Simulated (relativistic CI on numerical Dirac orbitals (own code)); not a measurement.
**What each ingredient does to the levels of Sg²⁹⁺**

Base calculation: Dirac-Coulomb-Breit CI, separate exchange-only KLI orbitals for each configuration, model QED, unscaled Slater integrals.

Configurations in the expansion (outside the closed core [Kr] 4d10 4f14): 5s2.5p6.5d9, 5s2.5p6.5d8.5f, 5s2.5p5.5d10, 5s2.5p6.5d8.6s, 5s2.5p6.5d8.5g, 5s2.5p5.5d9.5f, 5s.5p6.5d10, 5s2.5p6.5d8.6p, 5s2.5p6.5d7.5f.6s, 5s2.5p5.5d9.5g, 5s2.5p6.5d7.6s.6p, 5s.5p6.5d9.5f, 5s2.5p6.5d8.6d, 5s2.5p5.5d9.6s, 5s2.5p6.5d7.6s2, 5s2.5p6.5d6.5f.6s2, 5s2.5p6.5d6.5g.6s2, 5s2.5p5.5d7.5f.6s2. Double excitations out of closed p, d and f shells are left out; levels of such configurations are missing from the list, as are those of other unlisted configurations, and high levels can miss mixing partners.

Variants: (1) QED terms removed; (2) one mean potential for all configurations. Shifts of the energy above 5s2.5p6.5d9 2D_5/2, in cm⁻¹, for the lowest level and the first level of each name with at least 55 % of one term (blank where a level changes its place among those of its configuration and J or its character, or is not in the variant):

```csv
Level,Base,Δ(1),Δ(2)
5s2.5p6.5d9 2D_5/2,0,0,0
5s2.5p6.5d9 2D_3/2,209712,-401,-50
5s2.5p5.5d10 2P°_3/2,1367190,+1370,-1575
5s2.5p6.5d8.5f 4I°_15/2,1446163,+201,-1517
5s2.5p6.5d8.5f 4H°_13/2,1458814,+199,-1515
5s2.5p6.5d8.6s 4F_9/2,1554180,-5182,-2359
5s2.5p6.5d8.6s 2F_7/2,1571071,-5180,-2277
5s2.5p6.5d8.5f 4F°_3/2,1583655,-24,-1498
5s2.5p6.5d8.5f 4I°_11/2,1613371,-24,-1504
5s2.5p6.5d8.5f 2K°_13/2,1628956,-27,-1506
5s2.5p6.5d8.5f 2K°_15/2,1675253,-195,-1501
5s2.5p6.5d8.5f 2I°_11/2,1680719,-41,-1507
```

At this charge energies of transitions that change n are usually good to better than 1 %, and those within a shell (Δn = 0) to a few per cent.

Ionisation energy from the two ground configurations alone: base 920.202 eV. The NIST ASD value (theoretical) is 921 eV.

LS names give the leading component of a level, which can be under half, so a name can repeat, a term be missing and a line seem to break the LS rules.

Run times: 3 timed runs behind this took 2.9 to 4.4 s of wall time each, on one thread of Arm Neoverse N1. The hosts were shared, so the times are rough.
